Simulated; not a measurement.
Correcting a cheap level on Al-containing molecules

The atomisation energy (no zero-point term) in kJ/mol of 7 Al-containing molecules: x at wB97X-V/def2-TZVPP, y at CCSD(T)/CBS estimate. Shapes, held fixed at every level: PBE0-D4/def2-TZVP. Flexible molecules stand in one conformer, not always the lowest. Programs: an electronic-structure code.

```
                                                molecule  x (kJ/mol)  y (kJ/mol)
           Al2N2H8 (SMILES [NH2+]1[AlH2-][NH2+][AlH2-]1)        3804        3793
                        C2H9AlS (SMILES C[S+](C)[AlH3-])        4221        4210
                                          AlH(CH3)2(PH3)        4539        4515
                      C2H10AlN (SMILES C[NH+](C)[AlH3-])        4699           ?
C2H8Al2Cl2 (SMILES [CH3][AlH-]1[Cl+][AlH-]([CH3])[Cl+]1)        4781        4777
                      C3H9AlO (SMILES CC(C)=[O+][AlH3-])        5108        5095
                                           Al(CH3)3(SH2)        5542        5538
```

**Question.** Fit y = c + s·x to the known rows and predict y for C2H10AlN.

**Answer.** 
1. Means of the 6 rows: x = 4665.83, y = 4654.7.
2. Σ(Δx)² = 1933163, Σ(Δx·Δy) = 1940867, so the slope is 1940867/1933163 = 1.004.
3. Intercept: 4654.7 − (1.004) × 4665.83 = -29.8. The largest residual of the fit is 12.
4. C2H10AlN: -29.8 + 1.004 × 4699 = 4688 kJ/mol.

CCSD(T)/CBS estimate gives 4687 kJ/mol, so the prediction is off by +1 kJ/mol, within the largest residual. Uncorrected, wB97X-V/def2-TZVPP misses C2H10AlN by +12 kJ/mol, and the other rows by 11 on average. The line removes about 90 % of this miss, partly by chance. Left out in turn, the other rows are missed by 8 kJ/mol on average. The CBS estimate extrapolates MP2 from def2-TZVPP and def2-QZVPP and adds CCSD(T) − MP2 in the triple-zeta set, cores frozen.

Timing: 21 timed runs behind this (inputs of 12 to 16 atoms) took 2.5 s to 24 min of wall time each (median 19 s), on 2 to 4 threads of various AMD EPYC and Arm Neoverse processors, plus one NVIDIA H100 GPU for 3 of the runs. The hosts and some GPUs were shared, so the times are rough. The program was a development build.
